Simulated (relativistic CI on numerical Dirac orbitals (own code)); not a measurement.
**Energy levels of Sg LXIX**

Method of calculation: Dirac-Coulomb-Breit CI, separate exchange-only KLI orbitals for each configuration, model QED, unscaled Slater integrals (own radial code, finite nucleus).

Configurations in the expansion (outside the closed core [Ar] 3d10): 4s²4p⁶4d², 4s²4p⁶4d4f, 4s²4p⁵4d³, 4s²4p⁵4d²4f, 4s4p⁶4d³, 4s4p⁶4d²4f, 4s²4p⁶4f5s, 4s²4p⁶4d5s, 4s²4p⁶4d5p, 4s²4p⁶4d5d, 4s²4p⁵4d²5s, 4s²4p⁶4d5f, 4s²4p⁶5s5p, 4s²4p⁶4d5g, 4s²4p⁶4d6s, 4s4p⁶4d²5s, 4s²4p⁶4d6d, 4s²4p⁶4d6g, 4s²4p⁶4f², 4s²4p⁵4f³, 4s4p⁶4f³, 4p⁶4d⁴, 4p⁵4d⁵, 4p⁵4d⁴4f, 4s²4p⁶4f5p, 4s²4p⁵4f²5p, 4s4p⁶4f²5p, 4s²4p⁶5s², 4s²4p⁵4f5s², 4s4p⁶4f5s², 4s²4p⁶5p², 4s²4p⁵4f5p², 4s4p⁶4f5p², 4p⁶4d³5s, 4p⁵4d⁴5s, 4p⁵4d³4f5s, 4s4p⁶4d5s², 4s4p⁵4d4f5s², 4p⁶4d4f5s². Double excitations out of closed p, d and f shells are left out; levels of such configurations are missing from the list, as are those of other unlisted configurations, and high levels can miss mixing partners. These lack a partner that the ground configuration has and come out too high: 4s²4p⁵4d²5s, 4s4p⁶4d²5s.

The lowest level is 4s²4p⁶4d² ³F2, with 70 % of that term; Hund's rules for 4s²4p⁶4d² give ³F with J = 2, in agreement.

```
No.  Configuration  Term  J   E (eV)    %  Landé g  Lifetime (s)
  1      4s²4p⁶4d²    ³F  2    0.000   70    0.775              
  2      4s²4p⁶4d²    ³P  0   15.669   64               8.19e-02
  3      4s²4p⁶4d²    ³F  3  120.579  100    1.072      6.17e-08
  4      4s²4p⁶4d²    ³P  2  127.209   50    1.161      1.34e-07
  5      4s²4p⁶4d²    ³P  1  129.993  100    1.490      9.99e-08
  6      4s²4p⁶4d²    ¹G  4  129.999   76    1.047      4.47e-05
  7      4s²4p⁶4d²    ³F  4  246.456   76    1.180      4.79e-08
  8      4s²4p⁶4d²    ¹D  2  252.127   48    1.195      4.65e-08
  9      4s²4p⁶4d²    ¹S  0  268.016   64               3.82e-08
 10     4p⁵4d³(2D)   ³D°  2  285.909   28    1.077      3.17e-11
 11     4p⁵4d³(2D)   ³P°  1  291.156   24    1.033      1.83e-11
 12     4p⁵4d³(2D)   ³P°  0  291.981   51               1.45e-08
 13     4p⁵4d³(2D)   ³F°  3  293.950   26    1.057      6.47e-11
 14     4p⁵4d³(4F)   ⁵F°  3  398.687   37    1.258      4.79e-11
 15     4p⁵4d³(4P)   ⁵S°  2  403.210   24    1.459      4.64e-11
 16     4p⁵4d³(4F)   ⁵G°  4  403.508   31    1.178      8.79e-11
 17     4p⁵4d³(4F)   ⁵D°  2  407.755   38    1.129      1.84e-11
 18     4p⁵4d³(4F)   ⁵D°  1  408.033   40    1.014      3.19e-11
 19     4p⁵4d³(2F)   ³G°  5  409.716   34    1.129      4.22e-11
 20     4p⁵4d³(4F)   ⁵D°  0  409.969   41               3.11e-11
 21     4p⁵4d³(2G)   ³H°  6  410.249   42    1.097      6.93e-03
 22     4p⁵4d³(2G)   ³F°  4  410.335   28    1.065      4.68e-11
 23     4p⁵4d³(4F)   ³G°  3  410.445   43    1.033      3.50e-11
 24     4p⁵4d³(4F)   ³G°  4  415.968   34    1.087      8.46e-11
 25     4p⁵4d³(4P)   ³D°  2  417.061   33    1.200      3.86e-11
 26     4p⁵4d³(2P)   ³S°  1  417.232   32    1.604      1.80e-11
 27     4p⁵4d³(4F)   ³G°  3  418.828   27    1.123      2.35e-11
 28     4p⁵4d³(2G)   ¹H°  5  422.838   32    1.061      9.56e-11
 29     4p⁵4d³(2H)   ³G°  3  426.008   40    0.852      1.48e-12
 30     4p⁵4d³(2D)   ³F°  4  429.378   44    1.188      1.24e-10
 31     4p⁵4d³(2G)   ³F°  2  431.114   25    1.030      1.96e-12
 32     4p⁵4d³(2D)   ¹D°  2  433.848   21    1.018      1.95e-12
 33     4p⁵4d³(2D)   ³D°  3  440.269   46    1.225      5.91e-11
 34     4p⁵4d³(2F)   ³D°  1  446.158   25    0.911      1.12e-12
 35     4p⁵4d³(4P)   ³D°  1  448.114   42    0.755      2.56e-13
 36     4s²4p⁶4d4f   ³H°  4  452.138   82    0.829      1.26e-10
 37     4s²4p⁶4d4f   ³F°  2  476.251   35    0.816      1.94e-13
 38     4s²4p⁶4d4f   ³G°  4  494.437   37    1.073      3.68e-12
 39     4s²4p⁶4d4f   ³G°  3  495.924   46    0.884      1.52e-13
 40     4s²4p⁶4d4f   ³D°  3  499.620   29    1.106      4.17e-13
 41     4s²4p⁶4d4f   ³H°  5  502.198   55    1.043      4.78e-12
 42     4s²4p⁶4d4f   ³D°  1  503.496   28    0.933      1.39e-13
 43     4s²4p⁶4d4f   ³P°  2  504.139   43    1.336      4.39e-12
 44     4p⁵4d³(4F)   ⁵F°  4  520.177   31    1.257      9.67e-11
 45     4p⁵4d³(4F)   ⁵G°  5  524.827   47    1.221      3.20e-11
```

Energies count from the lowest computed level; ° marks odd parity; lifetimes are radiative, by E1, M1, E2, M2, E3 decay to levels of this space only. Percentages are summed over parent terms; the parents shown are those of the largest component, closed shells are left out there.

The mean weight of the leading LS term, summed over parents, in these 45 levels is 44 %, and that of the leading jj configuration (from the same eigenvectors) 92 %, so jj coupling describes them better and the LS labels are nominal.

At this charge energies of transitions that change n are usually good to better than 1 %, and those within a shell (Δn = 0) to a few per cent.

LS names give the leading component of a level, which can be under half, so a name can repeat, a term be missing and a line seem to break the LS rules.

The run behind this took 16 s of wall time on one thread of Arm Neoverse V1. The host was shared, so the time is rough.
